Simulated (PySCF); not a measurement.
Intended: H$_{2}$OSeZn (SMILES [OH][Zn][SeH]), singlet, geometry from GFN2-xTB (such geometries of metal compounds can be far from the true shape), B3LYP/6-31G, IEF-PCM(water) run with PySCF.

Here is a job for PySCF.
```python
from pyscf import gto, scf, dft, solvent

mol = gto.M(
    atom='''
Zn    0.83016654   -0.38101323    0.14493895
O     1.68039816   -1.51468917   -0.81547639
H     2.53539752   -1.90974828   -0.67015225
Se   -1.16934050    0.70501467    0.04691416
H    -1.12600183    1.48715994    1.25071341
''',
    basis='6-31g',
    verbose=3,
)

mf = dft.RKS(mol)
mf.xc = 'b3lyp'
mf = mf.PCM()
mf.with_solvent.method = 'IEF-PCM'
mf.with_solvent.eps = 1.78
mf.kernel()
```

Output, abridged:

```
WARN: PCM is an experimental feature. It is still in testing.
Features and APIs may be changed in the future.

converged SCF energy = -4256.77166533818
```

Question: What went wrong, and how is it mended?

Answer: The optical dielectric constant of water was typed for the static one. The run ends without an error, but with the wrong result: -4256.77167 Eh against -4256.79440 Eh for the correct input (14.27 kcal/mol). Mend: 78.3553.
```diff
 mf.with_solvent.method = 'IEF-PCM'
-mf.with_solvent.eps = 1.78
+mf.with_solvent.eps = 78.3553
 mf.kernel()
```
